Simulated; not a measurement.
A set of 12 reactions (ligand exchange), with CCSD(T)/CBS values in kJ/mol:

```json
{"reaction": "`[OH][InH][B](Cl)Cl` + NH₃ → `NB(Cl)Cl` + `[OH][InH2]`", "ΔE": "-123.2"}
{"reaction": "`NB[Se][SiH3]` + `NN[SiH3]` → `NN([SiH3])[SiH3]` + `NB[SeH]`", "ΔE": "4.8"}
{"reaction": "`B[SiH2][CH2][InH2]` + `C[NH][GeH3]` → `C[N]([GeH3])[InH2]` + `B[SiH2]C`", "ΔE": "-40.7"}
{"reaction": "`[OH][GaH][CH2][SiH3]` + CH₃OH → `C[O][GaH][OH]` + `C[SiH3]`", "ΔE": "-56.0"}
{"reaction": "`F[Si]Cl` + NH₃ → `N[Si]F` + HCl", "ΔE": "22.5"}
{"reaction": "`F[Si](Cl)(Cl)S[SiH2]Cl` + CH₃OH → `CO[Si](F)(Cl)Cl` + `S[SiH2]Cl`", "ΔE": "-52.6"}
{"reaction": "`BC1=CC1F` + `COC(O)S` → `BSC(O)OC` + `FC1C=C1`", "ΔE": "-70.5"}
{"reaction": "`[Cl][In]([Cl])[CH]1BO1` + `O[SiH3]` → `[SiH3][O][In]([Cl])[Cl]` + `B1CO1`", "ΔE": "-49.1"}
{"reaction": "`[Cl][In]([Cl])[CH]1BO1` + `CNC` → `C[N](C)[In]([Cl])[Cl]` + `B1CO1`", "ΔE": "-27.2"}
{"reaction": "`CNB[SiH3]` + `COB(C)O` → `COB(C)O[SiH3]` + `BNC`", "ΔE": "-101.8"}
{"reaction": "`[Cl][Hf]([Cl])([Cl])[I]` + `CCNC` → `CC[N](C)[Hf]([Cl])([Cl])[Cl]` + HI", "ΔE": "61.7"}
{"reaction": "`[SiH3][Si@H]1O[C@@H]1Br` + `[OH][Sn][OH]` → `[OH][Sn][O][SiH3]` + `BrC1O[SiH2]1`", "ΔE": "-101.1"}
```

Isolated molecules relaxed with PBE0-D4/def2-TZVP; ΔE leaves out vibrations. CCSD(T)/CBS is the MP2 limit (def2-TZVPP, def2-QZVPP) plus CCSD(T) − MP2 in def2-TZVPP, frozen cores. Small cases extrapolate CCSD(T) itself. DFT in def2-TZVPP. B3LYP here is the variant with VWN-RPA as its local correlation; programs differ in this. def2 core potentials past Kr. For Br, Ga, Ge, Hf, I, In, Se, Sn outer-core shells are correlated without core-valence functions, which leaves a few kJ/mol of doubt a bond. Scalar relativity is left out up to krypton. One conformer a species, not always the lowest.

Task: Give the mean, mean absolute and largest difference (level minus CCSD(T)/CBS, kJ/mol) for: PBE-D4, r2SCAN-D4, PBE0-D4, ωB97X-V, ωB97M-V, PBE, r2SCAN, B3LYP, SCS-MP2/def2-TZVPP, CCSD/def2-TZVPP, MP2/def2-QZVPP, SCS-MP2/def2-QZVPP, HF/CBS(def2), MP2/CBS(def2). (Estimate.)

Result: Computed: 
```json
{"level": "PBE-D4", "mean": "9.2", "mean absolute": "9.6", "largest": "27.6"}
{"level": "r2SCAN-D4", "mean": "2.0", "mean absolute": "5.0", "largest": "-10.4"}
{"level": "PBE0-D4", "mean": "6.8", "mean absolute": "8.0", "largest": "17.5"}
{"level": "ωB97X-V", "mean": "-0.9", "mean absolute": "3.7", "largest": "-12.5"}
{"level": "ωB97M-V", "mean": "-0.1", "mean absolute": "4.0", "largest": "-13.2"}
{"level": "PBE", "mean": "9.6", "mean absolute": "10.2", "largest": "28.6"}
{"level": "r2SCAN", "mean": "2.2", "mean absolute": "5.7", "largest": "10.9"}
{"level": "B3LYP", "mean": "0.0", "mean absolute": "6.4", "largest": "13.3"}
{"level": "SCS-MP2/def2-TZVPP", "mean": "-4.9", "mean absolute": "5.7", "largest": "-13.0"}
{"level": "CCSD/def2-TZVPP", "mean": "-3.2", "mean absolute": "4.9", "largest": "-10.5"}
{"level": "MP2/def2-QZVPP", "mean": "-1.4", "mean absolute": "2.9", "largest": "-8.5"}
{"level": "SCS-MP2/def2-QZVPP", "mean": "-4.0", "mean absolute": "4.7", "largest": "-13.0"}
{"level": "HF/CBS(def2)", "mean": "-9.5", "mean absolute": "17.4", "largest": "-30.8"}
{"level": "MP2/CBS(def2)", "mean": "-0.2", "mean absolute": "3.3", "largest": "-7.5"}
```

The largest T1 diagnostic in the set is 0.018, for `[OH][Sn][OH]` (customary mark 0.02).

CCSD(T)/CBS is a level of theory with its own doubt, and the functionals carry their triple-zeta basis error, so these figures describe this set and don't rank the functionals.

Wall times of runs on species here (2 to 16 atoms): PBE-D4/def2-TZVPP single point (44 runs), 0.25 to 15 s each on 2 to 4 threads, plus one NVIDIA H100 GPU for 6 of the runs; r2SCAN-D4/def2-TZVPP single point (44 runs), 0.6 to 17 s each on 2 to 4 threads, plus one NVIDIA H100 GPU for 6 of the runs; wB97X-V/def2-TZVPP single point (44 runs), 0.6 to 18 s each on 2 to 4 threads, plus one NVIDIA H100 GPU for 6 of the runs; CCSD(T)/def2-QZVPP single point (8 runs), 0.95 s to 3.8 min each on 2 threads, plus one NVIDIA H100 GPU for 3 of the runs; PBE0-D4/def2-TZVP relaxation (44 runs), 0.65 s to 2 min each on 2 to 4 threads, plus one NVIDIA H100 GPU for 7 of the runs; PBE0-D4/def2-TZVP vibrational analysis (37 runs), 1.5 s to 5.3 min each on 2 to 4 threads, plus one NVIDIA H100 GPU for 4 of the runs. They ran on various AMD EPYC, Arm Neoverse and Intel Xeon processors (where recorded). Some hosts and some GPUs were shared, and the program was a development build.
